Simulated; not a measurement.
# Which method gave which barrier?

Saddle point of CH14ClFSi4, closed shell (CH₁₂Si₄ ([CH3][Si]([SiH3])([SiH3])[SiH3]) + HCl + HF → CH₁₀Si₃ ([CH3][SiH]([SiH3])[SiH3]) + SiH₃F ([F][SiH3]) + HCl; bonds formed: Si1–H8, Si2–F9; bonds broken: Si1–Si2, H8–F9), PBE0-D4/def2-TZVP structure:

Si1  (-0.452, -0.051, -0.333)
Si2  (2.087, -0.344, -0.077)
Si3  (-1.990, -0.201, 1.435)
Si4  (-0.681, -1.890, -1.763)
C5  (-0.457, 1.627, -1.170)
H6  (1.335, 1.428, 2.434)
Cl7  (1.043, 2.704, 2.463)
H8  (0.715, -0.188, 0.952)
F9  (1.517, -0.215, 1.992)
H10  (2.607, -1.677, 0.275)
H11  (1.945, -0.356, -1.575)
H12  (2.888, 0.859, 0.214)
H13  (-3.356, -0.042, 0.865)
H14  (-1.872, -1.550, 2.047)
H15  (-1.740, 0.852, 2.450)
H16  (-2.113, -2.281, -1.861)
H17  (0.096, -3.034, -1.220)
H18  (-0.175, -1.540, -3.116)
H19  (-1.445, 1.825, -1.594)
H20  (0.277, 1.666, -1.977)
H21  (-0.228, 2.409, -0.442)
(Å)

Program: an electronic-structure code. Basis: def2-TZVPP, with def2-QZVPP for the basis limit. Cores are frozen in the correlated methods. Extrapolation: Hartree–Fock as exp(−7.88 √X), correlation as X^−2.97. Four methods, as single points on the PBE0-D4 structures, gave these electronic barriers from the start structure: 21.61, 30.33, 36.24, 53.84 kcal/mol.

(1) The methods were, in alphabetical order, HF, MP2, r2SCAN-D4, SPW92. Which gave which? (A judgement: the text doesn't fix the answer.)

No T1 diagnostic of these runs exceeds 0.014.

Results:

(1) Computed: SPW92 21.61; r2SCAN-D4 30.33; MP2 36.24; HF 53.84 kcal/mol. For comparison, CCSD(T) at an estimated basis limit (MP2 extrapolated from triple and quadruple zeta, plus CCSD(T) − MP2 in triple zeta) gives 36.92 kcal/mol.

Labels in which every atom is bracketed show which atoms are joined, not bond orders.

For scale, one of the runs: CCSD(T)/def2-TZVPP, 468 basis functions, launched by `dft run in.yaml --threads 4 --pin off --events-out ev --progress --plain --max-ram 66560MiB --backend cuda --devices 0, --max-vram 37GiB`. Time: 48 s of wall clock on 4 CPU threads of an AMD EPYC 7R13 and a share of one NVIDIA H100; the host was shared. Peak host memory: 1.2 GiB.
